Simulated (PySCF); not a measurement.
C₄H₅N₂O (charge +1).
InChI=1S/C4H4N2O/c7-4-6-2-1-5-3-6/h1-4H/p+1

Theory: PySCF, TDDFT wB97X-D/def2-SVPD, vertical, gas phase, core orbitals frozen in the response. Geometry: GFN2-xTB, one conformer, isolated ion. Torsions of this conformer, `[O:1]=[CH:2][n+:3]1[cH:4][cH:5][nH:6][cH:7]1`: O1–C2–N3–C4 180°.

**Question.** Predict the UV-vis stick spectrum at this level.

**Answer.** 

```json
{"state": "S1", "E (eV)": "4.77", "ν̃ (cm⁻¹)": "38440", "f": "0.0006", "symmetry": "–", "main configurations (H = HOMO, L = LUMO)": "H-1→L (88%), H-1→L+2 (8%)"}
{"state": "S2", "E (eV)": "5.59", "ν̃ (cm⁻¹)": "45100", "f": "0.057", "symmetry": "A′", "main configurations (H = HOMO, L = LUMO)": "H→L (98%)"}
{"state": "S3", "E (eV)": "7.21", "ν̃ (cm⁻¹)": "58170", "f": "0.027", "symmetry": "A′", "main configurations (H = HOMO, L = LUMO)": "H-2→L (62%), H→L+1 (34%)"}
{"state": "S4", "E (eV)": "7.75", "ν̃ (cm⁻¹)": "62510", "f": "0.0013", "symmetry": "–", "main configurations (H = HOMO, L = LUMO)": "H-1→L+2 (55%), H-1→L+1 (33%), H-1→L (11%)"}
{"state": "S5", "E (eV)": "7.84", "ν̃ (cm⁻¹)": "63200", "f": "0.468", "symmetry": "A′", "main configurations (H = HOMO, L = LUMO)": "H→L+1 (56%), H-2→L (26%), H→L+2 (12%)"}
{"state": "S6", "E (eV)": "8.23", "ν̃ (cm⁻¹)": "66410", "f": "0.177", "symmetry": "A′", "main configurations (H = HOMO, L = LUMO)": "H→L+2 (80%), H-2→L (8%)"}
{"state": "S7", "E (eV)": "8.47", "ν̃ (cm⁻¹)": "68320", "f": "0.0049", "symmetry": "A″", "main configurations (H = HOMO, L = LUMO)": "H→L+3 (95%)"}
{"state": "S8", "E (eV)": "8.77", "ν̃ (cm⁻¹)": "70740", "f": "0.0002", "symmetry": "–", "main configurations (H = HOMO, L = LUMO)": "H-1→L+1 (63%), H-1→L+2 (36%)"}
```

Triplets (Tamm–Dancoff): T1 4.15 eV, H→L (91%); T2 4.26 eV, H-1→L (84%), H-1→L+2 (11%); T3 5.21 eV, H→L+1 (87%), H→L+2 (8%).

The lowest singlet comes at 260 nm (460 kJ/mol) in the ultraviolet; it is very weak; its leading configuration is HOMO-1→LUMO (88%). The most intense listed level is S5 at 7.84 eV (158 nm, f = 0.468), 3.07 eV above S1. Löwdin shares by element: HOMO carbon 76% or more, nitrogen 9% or more (atoms not listed hold the other 15%); LUMO carbon 41% or more, oxygen 18%, nitrogen 13% or more (atoms not listed hold the other 28%). The listed states span 4.00 eV, and the widest gap between neighbours is 1.62 eV (S2 to S3). The oscillator strengths of these states sum to 0.737; summed over the whole spectrum of an exact calculation they would give the number of electrons, 50 (Thomas–Reiche–Kuhn). Of the 8 states listed, 4 reach f = 0.01 and 1 stays under 0.0005. Symmetry labels in Cs follow from the direction of the transition dipole and are given only for states with f of 0.002 or more. Singlets were solved by full linear response, triplets in the Tamm–Dancoff approximation.

Hardware: one thread, AMD EPYC (x86_64), no GPU, shared host with 64 logical CPUs at a one-minute load of 43. Cost: 78 s wall, 67 s CPU (grids of density and orbitals included), 0.76 GiB resident at most.
